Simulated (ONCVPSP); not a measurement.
## How hard is this strontium ONCV potential?

- Element: strontium
- Generator: ONCVPSP 4.0.1
- Type: optimised norm-conserving Vanderbilt (ONCV)
- Functional: PBE
- Relativity: scalar-relativistic
- Frozen core: [Kr]
- Valence charge: 2
- Reference configuration: 5s1.5 5p0.5
- Partial waves: 5s: rc 3.95 bohr, ncon 4, nbas 9, qcut 1.6 1/bohr, 1 projector; 5p: rc 3.95 bohr, ncon 4, nbas 7, qcut 2.4 1/bohr, local; d scattering state at 0.21 Ha: rc 4.30 bohr, ncon 4, nbas 8, qcut 2.6 1/bohr, 2 projectors, debl 1 Ha
- Local potential: the p channel
- Core correction: Teter function, fcfact 4.75, rcfact 1.15

In the d channel the program set the typed energies aside and used -0.064, 0.936 Ha.

Task: For each optimised wave give the share of its norm inside rc, the residual kinetic energy above qcut (Ha) and the cutoffs (Ha) for errors of 10, 1, 0.1 and 0.01 mHa per electron.

Result:

```
         wave  norm inside rc  residual KE  10 mHa  1 mHa  0.1 mHa  0.01 mHa
           5s           0.462      8.5e-04     0.5    1.4      8.3      14.7
           5p           0.191      8.2e-06     0.3    0.8      1.5       2.5
d projector 1           0.754      7.8e-04     2.5    3.6     10.7      14.0
d projector 2           0.265      2.8e-02     4.3   14.5     17.1      22.7
```

The occupied waves need 1.4 Ha and 8.3 Ha for 1 and 0.1 mHa. The cutoffs count occupied waves only; projector 2 of the d channel, the hardest unoccupied one, needs 14 Ha at the loose tolerance.

Cost: the ONCVPSP run behind this took 3 s of wall time on one thread (processor not recorded).
